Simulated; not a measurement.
`C[N]1[AlH][CH]1[SiH3]` + `NC(O)(F)F` → `OC(F)(F)N[SiH3]` + `C[N]1[CH2][AlH]1`  (ligand exchange at the Si–C bond)

Gas-phase electronic energies from the program, PBE0-D4/def2-TZVP geometries. CBS: MP2 limit from def2 TZ/QZ plus the TZ coupled-cluster correction, frozen cores. DFT in def2-TZVPP. Each species was taken in one conformer, which may not be the lowest.

```json
{"level": "PBE-D4", "ΔE (eV)": "-0.36"}
{"level": "PBE", "ΔE (eV)": "-0.38"}
{"level": "r2SCAN", "ΔE (eV)": "-0.43"}
{"level": "SCS-MP2/def2-QZVPP", "ΔE (eV)": "-0.47"}
```

(1) What does CCSD(T)/CBS give? (Best estimate.)

Largest T1 diagnostic among the species: 0.015.

Answers

(1) The calculation gave: -0.42 eV. The listed levels differ from it by 0.06, 0.04, -0.01, -0.05 eV.

The D4 term adds +0.04 eV with B3LYP and +0.02 eV with PBE0; it sums over pairs of atoms, weighted by their polarisabilities, and B3LYP, whose exchange is more repulsive, gets the larger term. In def2-TZVPP, CCSD(T) changes the Hartree–Fock value by +0.12 eV (the triples alone add +0.02 eV) and MP2 changes it by +0.10 eV.

B3LYP here is the variant with VWN-RPA as its local correlation; programs differ in this.

CCSD(T)/CBS has its own doubt, a few kJ/mol and more with outer-core shells, so smaller differences from it don't rank the levels.

Wall times of runs on species here (8 to 13 atoms): PBE-D4/def2-TZVPP single point (4 runs), 1.6 to 3.9 s each; PBE0-D4/def2-TZVP vibrational analysis (3 runs), 1.8 to 4.5 min each. They ran on 2 to 4 threads of various Arm Neoverse and Intel Xeon processors (where recorded). Some hosts were shared, so the times are rough. The program was a development build.
